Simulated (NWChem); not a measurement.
# BAsH6; SMILES of its parts B.[AsH3]

```xyz
8

B      0.0000     0.0000    -1.7093
H      0.0000     1.1892    -1.9771
H      1.0298    -0.5946    -1.9771
H     -1.0298    -0.5946    -1.9771
As     0.0000     0.0000     0.3415
H      1.1482     0.6580     1.0690
H     -0.0043    -1.3234     1.0690
H     -1.1440     0.6654     1.0690
```
Atoms are numbered in this order, from 1.

Program: NWChem. Medium grid unless said otherwise, to which SCAN and Minnesota functionals are sensitive. All runs use the structure optimised with PBE0/def2-SVP. Hybrids' shares of exact exchange are those that their runs print; pure functionals count as 0. The functionals differ in more than this share.

```
row              share of exact exchange  highest occupied level (eV)
---------------  -----------------------  ---------------------------
PBE/def2-SVP                        0.00                        -7.15
MN15-L/def2-SVP                     0.00                        -7.68
B3LYP/def2-SVP                      0.20                        -8.30
PW6B95/def2-SVP                     0.28                     withheld
MPW1K/def2-SVP                      0.43                        -9.55
```

Q: Fit a straight line of the last column on the one before it, predict the withheld value, and compare with the run.

A: 
1. Means of the 4 shown rows: x = 0.158, y = -8.170. Slope Σ(x − x̄)(y − ȳ)/Σ(x − x̄)² = -0.6194/0.1257 = -4.929; intercept -7.394.
2. The shown rows scatter about the line by 0.193 (root mean square); the largest residual is -0.29, at MN15-L/def2-SVP.
3. At x = 0.28 (PW6B95/def2-SVP; inside the shown range) the line gives -8.77.
4. The run gives -8.61, +0.16 from the line, 0.8 times the scatter.
